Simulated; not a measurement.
Reaction (cleavage of the Si–Si bond): `F[Si]1([SiH3])CC1` + `[OH][Sn]([F])([F])[F]` → `[F][Sn]([F])([F])[O][SiH3]` + `F[SiH]1CC1`

Computed with an electronic-structure code on PBE0-D4/def2-TZVP structures; ΔE is electronic, products minus reactants. CCSD(T)/CBS is the MP2 limit (def2-TZVPP, def2-QZVPP) plus CCSD(T) − MP2 in def2-TZVPP, frozen cores. DFT in def2-TZVPP. B3LYP here is the variant with VWN-RPA as its local correlation; programs differ in this. HSE06 is defined as in plane-wave codes. Elements past krypton have def2 core potentials. For Sn outer-core shells are correlated without core-valence functions, which leaves a few kJ/mol of doubt a bond. Each species was taken in one conformer, which may not be the lowest.

```
             level  ΔE (kcal/mol)  difference from CCSD(T)/CBS
       LDA (SPW92)          -14.6                          7.6
            PBE-D4          -14.0                          8.2
         revPBE-D4          -13.9                          8.3
           BLYP-D4          -18.8                          3.4
         r2SCAN-D4          -19.1                          3.1
            B97M-V          -19.5                          2.7
           PBE0-D4          -16.8                          5.4
        r2SCANh-D4          -19.7                          2.5
        r2SCAN0-D4          -20.5                          1.7
          HSE06-D4          -16.8                          5.4
          BHLYP-D4          -24.5                         -2.3
      CAM-B3LYP-D4          -22.8                         -0.6
           ωB97X-V          -21.0                          1.2
           ωB97M-V          -21.9                          0.3
            B2PLYP          -22.5                         -0.3
          PBE-QIDH          -20.7                          1.5
               PBE          -14.3                          7.9
            revPBE          -14.2                          8.0
              BLYP          -19.2                          3.0
              PBE0          -17.1                          5.1
             B3LYP          -21.2                          1.0
             HSE06          -17.0                          5.2
             BHLYP          -24.7                         -2.5
         CAM-B3LYP          -23.1                         -0.9
           LC-ωPBE          -19.7                          2.5
RPA@PBE/def2-TZVPP          -22.2                          0.0
       HF/def2-SVP          -28.3                         -6.1
      MP2/def2-SVP          -23.6                         -1.4
     CCSD/def2-SVP          -23.2                         -1.0
  CCSD(T)/def2-SVP          -22.4                         -0.2
     HF/def2-TZVPP          -29.4                         -7.2
    MP2/def2-TZVPP          -23.3                         -1.1
SCS-MP2/def2-TZVPP          -24.7                         -2.5
   CCSD/def2-TZVPP          -23.1                         -0.9
CCSD(T)/def2-TZVPP          -21.9                          0.3
     HF/def2-QZVPP          -30.2                         -8.0
    MP2/def2-QZVPP          -23.7                         -1.5
SCS-MP2/def2-QZVPP          -25.1                         -2.9
      HF/CBS(def2)          -30.3                         -8.1
    CCSD/CBS(def2)          -23.4                         -1.2
       CCSD(T)/CBS          -22.2                            0
```

Largest T1 diagnostic among the species: 0.015.

From PBE to PBE0 (25 % exact exchange), in def2-TZVPP and without D4, ΔE moves by −2.8 kcal/mol. In def2-TZVPP, CCSD(T) changes the Hartree–Fock value by +7.5 kcal/mol (the triples alone add +1.2 kcal/mol) and MP2 changes it by +6.1 kcal/mol. Leaving LDA and LC-ωPBE aside and taking each functional with its dispersion term where it has one, the values spread over 10.6 kcal/mol, from BHLYP-D4 to revPBE-D4.

CCSD(T)/CBS has its own doubt, a few kJ/mol and more with outer-core shells, so smaller differences from it don't rank the levels.

Wall times of runs on species here (6 to 12 atoms): revPBE-D4/def2-TZVPP single point (4 runs), 1.2 to 3 s each; BHLYP-D4/def2-TZVPP single point (4 runs), 1.8 to 4.5 s each; r2SCAN-D4/def2-TZVPP single point (4 runs), 2.9 to 7 s each; CCSD(T)/def2-SVP single point (4 runs), 3.3 to 10 s each; wB97M-V/def2-TZVPP single point (4 runs), 7 to 16 s each; CCSD(T)/def2-TZVPP single point (4 runs), 58 s to 4.9 min each. They ran on 2 to 8 threads of Arm Neoverse V1 or Intel Xeon Platinum 8259CL. The hosts were shared, and the program was a development build.
